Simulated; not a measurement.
C₉H₂₁NbO₃S⁻, that is NbS(OiPr)3 with one electron more. Charge -1, multiplicity 2. Geometry PBE-D4/def2-SVP, that of the neutral singlet; atoms count from 1.

```tsv
atom	x (Å)	y (Å)	z (Å)
Nb1	0.0211	-0.3444	-0.1146
S2	-0.0267	1.8145	0.2433
O3	1.7633	-0.8539	-0.6406
C4	3.1066	-0.4039	-0.8395
C5	3.6734	0.1262	0.4761
C6	3.1433	0.6277	-1.9648
H7	3.6831	-1.3060	-1.1495
H8	3.0966	1.0139	0.8092
H9	4.7353	0.4217	0.3565
H10	3.6155	-0.6479	1.2671
H11	2.7202	0.2040	-2.8973
H12	2.5483	1.5208	-1.6824
H13	4.1846	0.9484	-2.1699
O14	-1.2108	-0.7820	-1.4792
C15	-2.2315	-0.2775	-2.3451
C16	-1.6300	0.7383	-3.3138
C17	-3.3773	0.2956	-1.5133
H18	-2.6009	-1.1582	-2.9196
H19	-1.2313	1.6093	-2.7538
H20	-2.3958	1.1000	-4.0293
H21	-0.8014	0.2835	-3.8924
H22	-3.7751	-0.4689	-0.8164
H23	-3.0203	1.1622	-0.9191
H24	-4.2064	0.6348	-2.1665
O25	-0.4506	-1.2417	1.4801
C26	-0.8286	-1.0839	2.8505
C27	-2.1498	-0.3229	2.9366
C28	0.3026	-0.4076	3.6222
H29	-0.9740	-2.1167	3.2434
H30	-2.0273	0.7006	2.5256
H31	-2.4890	-0.2416	3.9889
H32	-2.9386	-0.8424	2.3567
H33	1.2426	-0.9869	3.5256
H34	0.4767	0.6142	3.2259
H35	0.0521	-0.3293	4.6994
```

In the def2 sets Nb takes a core potential; there is no spin–orbit coupling. Single mean-field runs in def2-TZVP are fitted with def2-universal-jkfit. The highest occupied level of the charge -1 doublet lies above zero (up to 1.62 eV). Energy differences put its binding near zero (-0.09 eV; vertical, against the charge 0 singlet, at PBE0-D4/def2-TZVP), which leaves it undecided.

**Question.** Estimate the Mulliken populations of the heavy atoms from the PBE0/def2-TZVP orbitals of the program.

**Answer.** 
| atom | charge (e) | spin (α − β) | d electrons |
| --- | --- | --- | --- |
| Nb1 | 1.25 | 0.83 | 3.01 |
| S2 | -0.78 | 0.12 | – |
| O3 | -0.61 | 0.00 | – |
| C4 | 0.19 | 0.01 | – |
| C5 | -0.39 | 0.00 | – |
| C6 | -0.38 | 0.00 | – |
| O14 | -0.61 | 0.00 | – |
| C15 | 0.19 | 0.00 | – |
| C16 | -0.38 | 0.00 | – |
| C17 | -0.39 | 0.00 | – |
| O25 | -0.61 | 0.00 | – |
| C26 | 0.20 | 0.02 | – |
| C27 | -0.39 | 0.00 | – |
| C28 | -0.39 | 0.00 | – |
Mulliken values depend strongly on the basis.

**Question.** Where does the spin sit?

**Answer.** Summed by element: Nb 0.83, S 0.12, O 0.00, C 0.03, H 0.03, of 1 unpaired in all. Largest on single atoms: Nb1 0.83, S2 0.12, C26 0.02.

**Question.** And the Mayer bond orders between heavy atoms (over 0.3)?

**Answer.** Nb1–S2 1.79 (2.19 Å); Nb1–O3 0.80 (1.89 Å); Nb1–O14 0.79 (1.89 Å); Nb1–O25 0.81 (1.89 Å); O3–C4 1.01 (1.43 Å); C4–C5 0.98 (1.53 Å); C4–C6 0.98 (1.53 Å); O14–C15 1.01 (1.43 Å); C15–C16 0.98 (1.53 Å); C15–C17 0.98 (1.53 Å); O25–C26 1.01 (1.43 Å); C26–C27 0.97 (1.53 Å); C26–C28 0.97 (1.53 Å).
